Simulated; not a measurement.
A made-up structure of C$_{2}$H$_{5}$OSi (charge +1), closed shell:

```xyz
9
angstrom
C 0.5923 1.7709 -0.5348
O -0.1445 0.8336 -0.1531
C 0.2476 -0.4655 0.0465
Si -0.9358 -1.6164 0.5804
H 1.6475 1.5984 -0.7420
H -0.8135 -1.9228 1.9615
H 1.2961 -0.6650 -0.1534
H -2.3251 -1.1934 0.8098
H -0.4905 -3.0004 0.7862
```

It is relaxed with PBE-D4/def2-SVP and then PBE0-D4/def2-TZVP. Atoms count as bonded within 1.22 times the sum of their covalent radii (H–H: 0.88 Å). The end point is not checked to be a true minimum.

(1) Does its bonding change? (Judge from chemistry; the calculation decides.)

Results:

(1) The calculation gives: No: no bond forms or breaks.

Where it ends: The first stage lowers the energy by 3.02 eV in 21 steps. It ends as C₂H₅OSi ([CH][O][CH][SiH3]), total charge +1:
```csv
atom,x (Å),y (Å),z (Å)
C1,0.4771,1.6909,-0.4171
O2,0.5967,0.4982,-0.1113
C3,0.6214,-0.6332,0.4606
Si4,-0.9829,-1.6314,0.8191
H5,0.5161,1.8245,-1.5139
H6,-0.9140,-1.8549,2.2784
H7,1.6398,-0.9457,0.6982
H8,-2.0736,-0.7460,0.3665
H9,-0.8065,-2.8630,0.0206
```

Labels in which every atom is bracketed show which atoms are joined, not bond orders.

For scale, one of the runs: PBE0-D4/def2-TZVP relaxation, 160 basis functions, launched by `dft run in.yaml --threads 2 --pin off --events-out ev --progress --plain --max-ram 4352MiB`. The run took about 70 s on 2 CPU threads of an Intel Xeon (shared host).
